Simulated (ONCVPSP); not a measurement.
Building the ONCV potential for V (PBE, scalar-relativistic).

V, optimised norm-conserving Vanderbilt (ONCV), made with ONCVPSP 4.0.1 (PBE, scalar-relativistic). Core [Ar], reference 3d3 4s1 (charge +1). Waves: 4s: rc 2.80 bohr, ncon 3, nbas 8, qcut 2.5 1/bohr, 1 projector; p scattering state at 0.32 Ha: rc 2.25 bohr, ncon 4, nbas 8, qcut 4.2 1/bohr, local; 3d: rc 2.25 bohr, ncon 4, nbas 9, qcut 6.7 1/bohr, 2 projectors, debl 1.8 Ha; f scattering state at 0.07 Ha: rc 2.65 bohr, ncon 4, nbas 7, qcut 4.3 1/bohr, 2 projectors, debl 0.9 Ha. Local part: the p channel. Core correction: Teter function, fcfact 3, rcfact 1.05.

In the p channel the program set the typed energies aside and used 0.050 Ha.

All-electron outer shells of the reference configuration (PBE, scalar-relativistic, ld1.x):

| shell | level (eV) | outermost node (bohr) | outermost maximum (bohr) |
| --- | --- | --- | --- |
| 3p | -51.65 | 0.35 | 0.84 |
| 3d | -12.63 | – | 0.90 |
| 4s | -10.90 | 1.17 | 2.59 |

Results:

| Quantity | Value |
| --- | --- |
| Cutoffs needed | 18 Ha and 20 Ha (the cutoffs (Ha) at which the residual kinetic energy of the hardest occupied pseudo-wave falls to 1 and 0.1 mHa per electron) |
| Ghost test | ghosts flagged at negative energy: s at -11.2 eV; no localised positive-energy state flagged; a true bound ghost makes a file unfit for plane-wave use |
| Configuration tests | 4 of 4 tests not solved or not reliable |
| rms error of d²Exc/dni dnj | 17.78 mHa without and 14.53 mHa with the model core |

Generation and tests took about 3.6 s on one core of a shared server CPU.
